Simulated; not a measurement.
**Molecular dynamics of H8O4SiSn**

Input:

```yaml
crystal:
  periodic: [false, false, false]
  atoms:
    - { symbol: Sn, position_ang: [0.038036, 0.088508, 0.054082] }
    - { symbol: O, position_ang: [-0.094298, -0.096741, 2.119899] }
    - { symbol: H, position_ang: [-0.890773, -0.194378, 2.634294] }
    - { symbol: O, position_ang: [1.804339, -0.314877, -0.65019] }
    - { symbol: H, position_ang: [1.844145, -0.98524, -1.317868] }
    - { symbol: O, position_ang: [-1.10514, 1.45667, -0.712154] }
    - { symbol: H, position_ang: [-1.82909, 1.124079, -1.225271] }
    - { symbol: O, position_ang: [-1.02433, -1.481945, -0.425706] }
    - { symbol: H, position_ang: [-0.797253, -2.32903, -0.074808] }
    - { symbol: Si, position_ang: [1.514805, 2.408427, 1.319297] }
    - { symbol: H, position_ang: [2.856668, 2.196037, 1.920339] }
    - { symbol: H, position_ang: [1.702998, 2.836454, -0.089153] }
    - { symbol: H, position_ang: [0.849579, 3.527573, 2.040318] }
    - { symbol: H, position_ang: [0.502113, 0.954364, 1.981222] }
basis:
  gaussian: { orbitals: def2-SVP }
hamiltonian:
  xc: hf
md:
  timestep: 0.5
  n_steps: 200
  ensemble: nve
  temperature: 100.0
  initial_velocities: maxwell_boltzmann
  seed: 3269
```

Launched with:

```bash
$ dft run input.yaml --threads 4 --pin off --max-ram 5120MiB --backend cpu --events-out ev --progress --plain --runs-dir out
```

It starts at the highest image of a converged band. Of that band: The profile has 2 maxima (images 4, 7) with wells between them (image 6): this band takes more than one step, which may be the mechanism or a detour left from its start path. Neighbouring images differ by up to 2.6 eV, so the band resolves the path poorly. A vibrational analysis at the climbing image gives one clearly imaginary mode, 1906i cm⁻¹: a first-order saddle point.

Output, in part (one step line in 4, the closing report, with atoms numbered from 0):

```
md step     0: t =     0.00 fs  T =   100.0 K  F+E_penalty+E_count = -21932.11696297 eV  E_kin = 0.155112 eV  conserved = -21931.96185097 eV  (31 SCF iters)
md step     4: t =     2.00 fs  T =    79.2 K  F+E_penalty+E_count = -21932.08385708 eV  E_kin = 0.122898 eV  conserved = -21931.96095952 eV  (27 SCF iters)
md step     8: t =     4.00 fs  T =    78.8 K  F+E_penalty+E_count = -21932.08367948 eV  E_kin = 0.122184 eV  conserved = -21931.96149518 eV  (27 SCF iters)
md step    12: t =     6.00 fs  T =    83.9 K  F+E_penalty+E_count = -21932.09085164 eV  E_kin = 0.130175 eV  conserved = -21931.96067669 eV  (26 SCF iters)
md step    16: t =     8.00 fs  T =   173.4 K  F+E_penalty+E_count = -21932.22975234 eV  E_kin = 0.268929 eV  conserved = -21931.96082298 eV  (26 SCF iters)
md step    20: t =    10.00 fs  T =   380.3 K  F+E_penalty+E_count = -21932.55100309 eV  E_kin = 0.589910 eV  conserved = -21931.96109278 eV  (24 SCF iters)
md step    24: t =    12.00 fs  T =   562.6 K  F+E_penalty+E_count = -21932.84118115 eV  E_kin = 0.872591 eV  conserved = -21931.96859015 eV  (25 SCF iters)
md step    28: t =    14.00 fs  T =   292.6 K  F+E_penalty+E_count = -21932.40937373 eV  E_kin = 0.453812 eV  conserved = -21931.95556184 eV  (25 SCF iters)
md step    32: t =    16.00 fs  T =   724.1 K  F+E_penalty+E_count = -21933.09303826 eV  E_kin = 1.123199 eV  conserved = -21931.96983969 eV  (24 SCF iters)
md step    36: t =    18.00 fs  T =   654.1 K  F+E_penalty+E_count = -21932.97789366 eV  E_kin = 1.014599 eV  conserved = -21931.96329482 eV  (24 SCF iters)
md step    40: t =    20.00 fs  T =   425.4 K  F+E_penalty+E_count = -21932.61898802 eV  E_kin = 0.659913 eV  conserved = -21931.95907502 eV  (25 SCF iters)
md step    44: t =    22.00 fs  T =   703.5 K  F+E_penalty+E_count = -21933.05358970 eV  E_kin = 1.091281 eV  conserved = -21931.96230917 eV  (25 SCF iters)
md step    48: t =    24.00 fs  T =   972.8 K  F+E_penalty+E_count = -21933.47917040 eV  E_kin = 1.508953 eV  conserved = -21931.97021702 eV  (24 SCF iters)
md step    52: t =    26.00 fs  T =   647.3 K  F+E_penalty+E_count = -21932.95914857 eV  E_kin = 1.004100 eV  conserved = -21931.95504837 eV  (25 SCF iters)
md step    56: t =    28.00 fs  T =  1076.5 K  F+E_penalty+E_count = -21933.63907641 eV  E_kin = 1.669763 eV  conserved = -21931.96931297 eV  (24 SCF iters)
md step    60: t =    30.00 fs  T =  1056.9 K  F+E_penalty+E_count = -21933.60260724 eV  E_kin = 1.639392 eV  conserved = -21931.96321556 eV  (24 SCF iters)
md step    64: t =    32.00 fs  T =   825.3 K  F+E_penalty+E_count = -21933.24047360 eV  E_kin = 1.280182 eV  conserved = -21931.96029176 eV  (25 SCF iters)
md step    68: t =    34.00 fs  T =   886.0 K  F+E_penalty+E_count = -21933.33451500 eV  E_kin = 1.374223 eV  conserved = -21931.96029197 eV  (25 SCF iters)
md step    72: t =    36.00 fs  T =  1187.8 K  F+E_penalty+E_count = -21933.80662559 eV  E_kin = 1.842377 eV  conserved = -21931.96424810 eV  (28 SCF iters)
md step    76: t =    38.00 fs  T =  1197.0 K  F+E_penalty+E_count = -21933.82314842 eV  E_kin = 1.856613 eV  conserved = -21931.96653510 eV  (24 SCF iters)
md step    80: t =    40.00 fs  T =   931.1 K  F+E_penalty+E_count = -21933.40117570 eV  E_kin = 1.444243 eV  conserved = -21931.95693304 eV  (25 SCF iters)
md step    84: t =    42.00 fs  T =  1289.6 K  F+E_penalty+E_count = -21933.96748993 eV  E_kin = 2.000376 eV  conserved = -21931.96711381 eV  (24 SCF iters)
md step    88: t =    44.00 fs  T =  1282.1 K  F+E_penalty+E_count = -21933.95247948 eV  E_kin = 1.988739 eV  conserved = -21931.96374052 eV  (24 SCF iters)
md step    92: t =    46.00 fs  T =  1028.0 K  F+E_penalty+E_count = -21933.55460999 eV  E_kin = 1.594505 eV  conserved = -21931.96010546 eV  (25 SCF iters)
md step    96: t =    48.00 fs  T =  1035.6 K  F+E_penalty+E_count = -21933.56695446 eV  E_kin = 1.606318 eV  conserved = -21931.96063687 eV  (25 SCF iters)
md step   100: t =    50.00 fs  T =  1276.7 K  F+E_penalty+E_count = -21933.94269752 eV  E_kin = 1.980271 eV  conserved = -21931.96242608 eV  (24 SCF iters)
md step   104: t =    52.00 fs  T =  1414.2 K  F+E_penalty+E_count = -21934.16058287 eV  E_kin = 2.193524 eV  conserved = -21931.96705886 eV  (37 SCF iters)
md step   108: t =    54.00 fs  T =  1076.9 K  F+E_penalty+E_count = -21933.62898761 eV  E_kin = 1.670354 eV  conserved = -21931.95863339 eV  (29 SCF iters)
md step   112: t =    56.00 fs  T =  1245.5 K  F+E_penalty+E_count = -21933.89673819 eV  E_kin = 1.931846 eV  conserved = -21931.96489201 eV  (30 SCF iters)
md step   116: t =    58.00 fs  T =  1380.0 K  F+E_penalty+E_count = -21934.10550527 eV  E_kin = 2.140608 eV  conserved = -21931.96489762 eV  (28 SCF iters)
md step   120: t =    60.00 fs  T =  1126.3 K  F+E_penalty+E_count = -21933.70815455 eV  E_kin = 1.747010 eV  conserved = -21931.96114420 eV  (29 SCF iters)
md step   124: t =    62.00 fs  T =   980.9 K  F+E_penalty+E_count = -21933.48162913 eV  E_kin = 1.521459 eV  conserved = -21931.96017009 eV  (29 SCF iters)
md step   128: t =    64.00 fs  T =  1100.7 K  F+E_penalty+E_count = -21933.66852026 eV  E_kin = 1.707292 eV  conserved = -21931.96122861 eV  (30 SCF iters)
md step   132: t =    66.00 fs  T =  1338.5 K  F+E_penalty+E_count = -21934.04002277 eV  E_kin = 2.076190 eV  conserved = -21931.96383236 eV  (28 SCF iters)
md step   136: t =    68.00 fs  T =  1292.0 K  F+E_penalty+E_count = -21933.97036345 eV  E_kin = 2.003992 eV  conserved = -21931.96637172 eV  (29 SCF iters)
md step   140: t =    70.00 fs  T =  1051.6 K  F+E_penalty+E_count = -21933.58828506 eV  E_kin = 1.631086 eV  conserved = -21931.95719953 eV  (29 SCF iters)
md step   144: t =    72.00 fs  T =  1411.8 K  F+E_penalty+E_count = -21934.15738528 eV  E_kin = 2.189829 eV  conserved = -21931.96755631 eV  (39 SCF iters)
md step   148: t =    74.00 fs  T =  1332.6 K  F+E_penalty+E_count = -21934.02954244 eV  E_kin = 2.066957 eV  conserved = -21931.96258524 eV  (29 SCF iters)
md step   152: t =    76.00 fs  T =  1117.5 K  F+E_penalty+E_count = -21933.69412568 eV  E_kin = 1.733407 eV  conserved = -21931.96071859 eV  (28 SCF iters)
md step   156: t =    78.00 fs  T =  1106.9 K  F+E_penalty+E_count = -21933.67737583 eV  E_kin = 1.716928 eV  conserved = -21931.96044735 eV  (28 SCF iters)
md step   160: t =    80.00 fs  T =  1324.2 K  F+E_penalty+E_count = -21934.01656085 eV  E_kin = 2.053926 eV  conserved = -21931.96263461 eV  (29 SCF iters)
md step   164: t =    82.00 fs  T =  1426.7 K  F+E_penalty+E_count = -21934.18028664 eV  E_kin = 2.213004 eV  conserved = -21931.96728296 eV  (39 SCF iters)
md step   168: t =    84.00 fs  T =  1072.1 K  F+E_penalty+E_count = -21933.62090744 eV  E_kin = 1.662988 eV  conserved = -21931.95791939 eV  (39 SCF iters)
md step   172: t =    86.00 fs  T =  1270.7 K  F+E_penalty+E_count = -21933.93672008 eV  E_kin = 1.971051 eV  conserved = -21931.96566956 eV  (39 SCF iters)
md step   176: t =    88.00 fs  T =  1367.2 K  F+E_penalty+E_count = -21934.08498231 eV  E_kin = 2.120684 eV  conserved = -21931.96429849 eV  (38 SCF iters)
md step   180: t =    90.00 fs  T =  1151.9 K  F+E_penalty+E_count = -21933.74766828 eV  E_kin = 1.786750 eV  conserved = -21931.96091868 eV  (25 SCF iters)
md step   184: t =    92.00 fs  T =  1078.3 K  F+E_penalty+E_count = -21933.63311484 eV  E_kin = 1.672566 eV  conserved = -21931.96054913 eV  (25 SCF iters)
md step   188: t =    94.00 fs  T =  1237.6 K  F+E_penalty+E_count = -21933.88076884 eV  E_kin = 1.919618 eV  conserved = -21931.96115094 eV  (25 SCF iters)
md step   192: t =    96.00 fs  T =  1497.1 K  F+E_penalty+E_count = -21934.28742594 eV  E_kin = 2.322176 eV  conserved = -21931.96524949 eV  (24 SCF iters)
md step   196: t =    98.00 fs  T =  1347.1 K  F+E_penalty+E_count = -21934.05393929 eV  E_kin = 2.089568 eV  conserved = -21931.96437150 eV  (24 SCF iters)
md step   200: t =   100.00 fs  T =  1192.6 K  F+E_penalty+E_count = -21933.80946659 eV  E_kin = 1.849816 eV  conserved = -21931.95965012 eV  (29 SCF iters)
Total energy: -21933.80946659 eV, -806.0526306271 hartree
Atom 0 at    -0.228526    -0.259367     0.086485 Å, force     0.440857     0.285236    -0.366257 eV/Å
Atom 1 at    -0.556282    -0.800313     1.931643 Å, force     0.683078    -0.187914    -0.148313 eV/Å
Atom 2 at     0.276129    -0.982531     2.366831 Å, force    -0.638855     0.102694     0.051533 eV/Å
Atom 3 at     1.641061     0.167595    -0.205587 Å, force     0.675540    -0.869199     0.359509 eV/Å
Atom 4 at     2.324412    -0.467125    -0.012595 Å, force    -0.291222     0.320113    -0.189254 eV/Å
Atom 5 at    -0.797294     1.538578    -0.311614 Å, force    -0.908740    -0.009561    -0.231664 eV/Å
Atom 6 at    -1.306256     1.645147    -1.104772 Å, force     0.071513     0.154172     0.166287 eV/Å
Atom 7 at    -0.841260    -1.602791    -1.196763 Å, force    -0.819209    -0.195505     0.637982 eV/Å
Atom 8 at    -1.626887    -2.107715    -0.962767 Å, force     0.803893     0.446372    -0.254448 eV/Å
Atom 9 at     2.514660     3.799315     1.262070 Å, force     5.420541     2.273128    -0.461997 eV/Å
Atom 10 at     3.407746     2.912226     2.099942 Å, force    -0.052036     0.439314    -0.335387 eV/Å
Atom 11 at     3.003843     3.863874    -0.160259 Å, force    -0.269935    -0.224790     0.433146 eV/Å
Atom 12 at     2.512133     5.229516     1.773329 Å, force     0.291876    -0.526558    -0.081111 eV/Å
Atom 13 at     1.313935     3.379296     1.459855 Å, force    -5.407303    -2.007502     0.419972 eV/Å
Dipole moment:    -0.212481    -0.688523     0.008682 e Å
```

All steps were run. The conserved energy stayed within 0.6 meV per atom of its start (net change 0.16 meV per atom), so the integration is sound. The kinetic energy rose, since the run started high on the potential surface and went downhill. It ends in pieces (H4O4Sn + H4Si), so much of that is their flight and rotation, not heat. A run of 0.1 ps of so small a system gives no equilibrium averages. The orbitals stay closed-shell, which can raise the energy where a bond breaks towards radicals; this wasn't checked here.

Between its relaxed ends the band would form Sn1–Si10, O2–H14 and break Sn1–O2, Si10–H14. These pairs go: Sn1–Si10 3.03 → 5.04 Å, O2–H14 1.22 → 4.60 Å, Sn1–O2 2.08 → 1.95 Å, Si10–H14 1.89 → 1.29 Å. In the last frame they stand as before the step (other bonds may differ from the relaxed reactants and products). These pairs come and go: their bonding changes 8 times, last at 92 of 100 fs, so the outcome isn't settled. It ends as H4O4Sn + H4Si. Pairs count as bonded within 1.25 times the sum of covalent radii (0.12 Å more for H–H).

Last frame:

```xyz
14
Properties=species:S:1:pos:R:3
Sn -0.229 -0.259 0.086
O -0.556 -0.800 1.932
H 0.276 -0.983 2.367
O 1.641 0.168 -0.206
H 2.324 -0.467 -0.013
O -0.797 1.539 -0.312
H -1.306 1.645 -1.105
O -0.841 -1.603 -1.197
H -1.627 -2.108 -0.963
Si 2.515 3.799 1.262
H 3.408 2.912 2.100
H 3.004 3.864 -0.160
H 2.512 5.229 1.773
H 1.314 3.379 1.460
```

Time of the run: 5.3 min on 4 threads of Arm Neoverse V2, on a shared host, peak memory 0.4 GiB.
